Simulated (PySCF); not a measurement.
Method: B3LYP-D3(BJ)/def2-TZVP // B3LYP-D3(BJ)/def2-SVP (PySCF). All species are isolated molecules in the gas phase. B3LYP has the VWN-RPA correlation part, as in Gaussian. Delta-SCF ions had no search for a lower state. Excitations are Tamm–Dancoff values on a coarser integration grid. The basis has no diffuse functions, so Rydberg states are missing or too high.

Reference species (SMILES): `N#Cc1cccc2cccc-2c1` (neutral, multiplicity 1).

```
Property                                      Result
-------------------------------------------  -------
vertical ionisation energy (Delta-SCF)       7.81 eV
brightest of the four lowest singlets (TDA)  5.35 eV
```

Changed species: `C(#N)c1ccc2-c(cc1)ccc2`.

### Question
Give the shifts of the vertical ionisation energy (Delta-SCF) and brightest of the four lowest singlets (TDA).

### Answer
the vertical ionisation energy (Delta-SCF) hardly moves; the brightest of the four lowest singlets (TDA) decreases by 0.03 eV, to 5.32 eV.
